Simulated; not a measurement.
Two isomers of C4H7FSi: A = `CC1(F)C=C1[SiH3]`, B = `C=C[SiH](F)C=C`.

Computed with an electronic-structure code on PBE0-D4/def2-TZVP structures; ΔE is electronic, products minus reactants. CCSD(T)/CBS is the MP2 limit (def2-TZVPP, def2-QZVPP) plus CCSD(T) − MP2 in def2-TZVPP, frozen cores. Functionals use def2-TZVPP. B3LYP here is the variant with VWN-RPA as its local correlation; programs differ in this. Each species was taken in one conformer, which may not be the lowest.

Question: Which is lower in electronic energy at CCSD(T)/CBS, and by how much? (Best estimate.)

Answer: The calculation gave: B, by 311.1 kJ/mol.

Question: Give E(B) − E(A) in kJ/mol with CCSD/def2-TZVPP, r2SCAN-D4, PBE-D4, MP2/def2-TZVPP, B3LYP, B2PLYP, ωB97M-V. (Best estimate.)

Answer: The calculation gave: CCSD/def2-TZVPP -309.7, r2SCAN-D4 -287.2, PBE-D4 -271.7, MP2/def2-TZVPP -300.7, B3LYP -302.3, B2PLYP -305.9, ωB97M-V -296.4. None reverses the order clearly.

Largest T1 diagnostic: 0.012.

In def2-TZVPP, CCSD(T) changes the Hartree–Fock value by +17.0 kJ/mol (the triples alone add +2.2 kJ/mol) and MP2 changes it by +23.8 kJ/mol. From PBE to PBE0 (25 % exact exchange), in def2-TZVPP and without D4, E(B) − E(A) moves by −5.1 kJ/mol.

Wall times of runs on species here (13 atoms): PBE-D4/def2-TZVPP single point (2 runs), 2.8 to 3.8 s each; CCSD(T)/def2-TZVPP single point (2 runs), 7.9 to 13 min each. They ran on 4 threads of Arm Neoverse V2 or Intel Xeon at 2.6 GHz. The hosts were shared, so the times are rough. The program was a development build.
